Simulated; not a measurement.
Values are calculated unless marked as measured or tabulated.
Problem. All-electron atom: Re I in [Xe] 4f14 5d5 6s2 (the NIST ground configuration). Code: a radial shooting solver on a logarithmic mesh with Libxc functionals. Model: Dirac Kohn-Sham, LDA (Slater exchange, Perdew-Wang correlation), spin-unpolarised, spherical densities, point nucleus; open shells are shared between the two j in proportion to 2j + 1.

Spin-orbit splittings of the eigenvalues, e(l+1/2) - e(l-1/2), with zeta = 2 splitting/(2l+1) and mean radii in bohr:

| shell | occ. | splitting (eV) | zeta (eV) | <r> j=l-1/2 | <r> j=l+1/2 |
|---|---|---|---|---|---|
| 2p | 6 | 1438 | 958.9 | 0.06248 | 0.07056 |
| 3p | 6 | ? | ? | 0.1871 | 0.2020 |
| 3d | 10 | 67.83 | 27.13 | 0.1765 | 0.1811 |
| 4p | 6 | 73.09 | 48.73 | 0.4451 | 0.4788 |
| 4d | 10 | 13.50 | 5.402 | 0.4936 | 0.5051 |
| 4f | 14 | 2.516 | 0.7188 | 0.5761 | 0.5849 |
| 5p | 6 | 11.10 | 7.400 | 1.136 | 1.240 |
| 5d | 5 | 0.8904 | 0.3562 | 1.879 | 1.970 |

Estimate the 3p splitting.

Solution. 312.3 eV (zeta = 208.2 eV).

The run behind this took 0.2 s of wall time on one thread (processor not recorded).
